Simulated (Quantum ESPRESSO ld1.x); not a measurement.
All-electron atom: Fr II in [Xe] 4f14 5d8 6s2 6p6 7p2 (not the ground configuration). All-electron calculation, Dirac Kohn-Sham, BLYP, spin-unpolarised, spherical densities, point nucleus; open shells fill j = l - 1/2 first. Program: ld1.x of Quantum ESPRESSO 7.5.

Normalised radial functions P(r) = r R(r) (large component), r in bohr:

r,6p3/2,6d3/2,6d5/2
0.002927,0.0067,0.0002,0.0001
0.004806,0.0157,0.0005,0.0003
0.007829,0.0345,0.0017,0.0011
0.01275,0.0693,0.0054,0.0040
0.02078,0.1185,0.0164,0.0132
0.03385,0.1478,0.0443,0.0382
0.05514,0.0720,0.0958,0.0876
0.08982,-0.1329,0.1349,0.1311
0.1463,-0.1666,0.0477,0.0577
0.2384,0.1994,-0.1591,-0.1456
0.3883,0.1470,-0.1021,-0.1151
0.6326,-0.4204,0.2557,0.2343
1.031,0.0254,0.1640,0.1856
1.679,0.8004,-0.4186,-0.3760
2.735,0.5384,-0.6381,-0.6318
4.455,0.0979,-0.3446,-0.3658
7.258,0.0035,-0.0655,-0.0757
11.82,0.0000,-0.0026,-0.0033

6p3/2: eigenvalue -25.998 eV, 4 radial nodes at r = 0.0667, 0.188, 0.438, 1.02 bohr, <r> = 2.07 bohr, 90 % of the charge inside 2.98 bohr. 6d3/2 (empty): eigenvalue -9.609 eV, 3 radial nodes at r = 0.165, 0.449, 1.20 bohr, <r> = 3.01 bohr, 90 % of the charge inside 4.51 bohr. 6d5/2 (empty): eigenvalue -9.109 eV, 3 radial nodes at r = 0.170, 0.462, 1.23 bohr, <r> = 3.12 bohr, 90 % of the charge inside 4.68 bohr.

Timing: the run behind this took 0.85 s (wall time) on one thread (processor not recorded).
